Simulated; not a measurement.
Cr XI, configuration [Ne] 3s2 3p2 (the NIST ground configuration).

Method: Dirac Kohn-Sham, LDA (Slater exchange, VWN5 correlation), spin-unpolarised, spherical densities, finite nucleus; open shells are shared between the two j in proportion to 2j + 1; Fermi nuclear charge, rms radius 3.6452 fm; computed with a radial shooting solver on a logarithmic mesh with Libxc functionals.

Energy parts (eV):
total: -27468.169
kinetic: 27798.640
electron-nucleus: -61975.999
Hartree: 7770.436
exchange-correlation: -1061.246

Orbitals (lengths in bohr, moments of r in powers of bohr; r(90%) holds 90 % of the orbital's charge):
| orbital | occ. | eigenvalue (eV) | <r^2> | r(90%) |
|---|---|---|---|---|
| 1s1/2 | 2 | -6125.997 | 0.005449 | 0.114 |
| 2s1/2 | 2 | -916.9492 | 0.1004 | 0.452 |
| 2p1/2 | 2 | -819.2080 | 0.08055 | 0.420 |
| 2p3/2 | 4 | -810.4479 | 0.08218 | 0.424 |
| 3s1/2 | 2 | -284.2797 | 0.7068 | 1.15 |
| 3p1/2 | 0.666667 | -255.0186 | 0.7172 | 1.17 |
| 3p3/2 | 1.33333 | -253.4395 | 0.7259 | 1.18 |
| 3d3/2 | 0 | -208.8766 | 0.6705 | 1.17 |
| 3d5/2 | 0 | -208.6347 | 0.6725 | 1.17 |
| 4s1/2 | 0 | -132.0862 | 2.832 | 2.24 |
| 4p1/2 | 0 | -121.2680 | 3.018 | 2.33 |
| 4p3/2 | 0 | -120.7423 | 3.043 | 2.34 |
| 4f5/2 | 0 | -95.4340 | 2.705 | 2.27 |
| 4f7/2 | 0 | -95.4138 | 2.707 | 2.28 |

The highest occupied level is 3p3/2 at -253.44 eV. The density falls to 0.001 e/bohr^3 at r = 1.87 bohr. The electron density at the nucleus is 1.143e+04 e/bohr^3.

The calculation behind this needed 0.07 s of wall time on one thread (processor not recorded).
